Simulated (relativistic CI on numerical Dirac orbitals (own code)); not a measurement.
Sensitivity of the levels of Bk83+ to α and to the nuclear radius

Method of calculation: Dirac-Coulomb-Breit CI, separate exchange-only KLI orbitals for each configuration, derivatives by finite differences, unscaled Slater integrals, QED left out (own radial code, finite nucleus).

Configuration list (outside the closed core [Ne]): 3s²3p², 3s²3p3d, 3s3p³, 3s²3d², 3p⁴, 3s3p²3d, 3p²3d², 3s3p3d². Levels of other configurations are missing.

With x = (α/α₀)² − 1 an excitation energy changes as ω = ω₀ + qx; K = 2q/ω₀ is the relative enhancement. Terms are leading LS components, so labels can repeat. The field-shift factor is F = δν/δ⟨r²⟩ for the transition from the lowest level.

Lowest level 3s²3p² ³P0.

| Level | ω₀ (cm⁻¹) | q (cm⁻¹) | K | F (GHz/fm²) |
| --- | --- | --- | --- | --- |
| 3s²3p² ³P1 | 10934205 | 1.626e+07 | 2.97 | -10600 |
| 3s²3p² ¹D2 | 11032107 | 1.624e+07 | 2.94 | -10700 |
| 3s3p³ ³P°2 | 13205442 | 1.715e+07 | 2.6 | -76200 |
| 3s3p³ ¹P°1 | 13446387 | 1.693e+07 | 2.52 | -55200 |
| 3s²3p3d ³F°2 | 13466729 | 1.647e+07 | 2.45 | -12600 |
| 3s²3p3d ³D°1 | 14097934 | 1.686e+07 | 2.39 | -34300 |
| 3s3p²3d ³D1 | 15785736 | 1.741e+07 | 2.21 | -78600 |
| 3s3p²3d ³D2 | 15876438 | 1.743e+07 | 2.2 | -78700 |
| 3s²3p3d ³P°2 | 15974310 | 1.89e+07 | 2.37 | -10800 |
| 3s²3p3d ³F°3 | 16002766 | 1.891e+07 | 2.36 | -10200 |
| 3s3p²3d ³D3 | 18245825 | 1.983e+07 | 2.17 | -78500 |
| 3s3p²3d ³D2 | 18414732 | 1.988e+07 | 2.16 | -78700 |
| 3s²3p² ³P2 | 22064693 | 3.258e+07 | 2.95 | -22000 |
| 3s²3p² ¹S0 | 22297467 | 3.26e+07 | 2.92 | -22000 |
| 3s3p³ ³D°2 | 24000373 | 3.337e+07 | 2.78 | -85100 |
| 3s3p³ ³D°3 | 24238025 | 3.339e+07 | 2.76 | -85600 |
| 3s3p³ ³P°0 | 24317289 | 3.326e+07 | 2.74 | -72900 |
| 3s3p³ ¹D°2 | 24463170 | 3.314e+07 | 2.71 | -58500 |
| 3s3p³ ³P°1 | 24507868 | 3.321e+07 | 2.71 | -65100 |
| 3s3p³ ³P°1 | 24687001 | 3.347e+07 | 2.71 | -88600 |
| 3s²3p3d ³F°3 | 24863079 | 3.285e+07 | 2.64 | -24300 |
| 3s²3p3d ³P°0 | 24996684 | 3.305e+07 | 2.64 | -37600 |
| 3s²3p3d ³P°1 | 25005750 | 3.313e+07 | 2.65 | -46200 |

At this charge energies of transitions that change n are usually good to better than 1 %, and those within a shell (Δn = 0) to a few per cent.
